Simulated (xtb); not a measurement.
Cl₃Se, charge +1, singlet, from a rough starting geometry.

Input for xtb:
```
$ xtb mol.xyz --gfn 2 --chrg 1 --opt vtight --json

# file mol.xyz
4

Se    -0.21127628     0.31929426     0.62821326
Cl    -1.48964153    -1.09220570    -0.33027591
Cl     0.16015427     1.67304130    -0.89800765
Cl     1.55982482    -0.83997154     0.63625709
```

### Question
Predict the total energy at the end of the optimisation from GFN2-xTB in xtb 6.7.1.

### Answer
-16.4041 Eh

### Question
Estimate the HOMO-LUMO gap that GFN2-xTB returns for this input.

### Answer
4.36 eV
